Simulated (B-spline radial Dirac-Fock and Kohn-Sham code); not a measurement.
Level of theory: relaxed Dirac-Fock hole states (ΔSCF) with Breit and QED corrections and a finite nucleus; a B-spline atomic structure program. Free neutral atoms.

Q: Order these X-ray lines by photon energy, lowest first.
A. Ba Lη
B. Po Mγ
C. Sb Lα1
D. Ba Lβ7
E. Xe Lβ4
F. Tb Lη

A: B (2824.9 eV), C (3605.5 eV), A (4329.0 eV), E (4453.4 eV), D (5214.5 eV), F (6285.5 eV).

Values without a named source are computed, but for edge energies of neutral atoms, which are taken from tables.
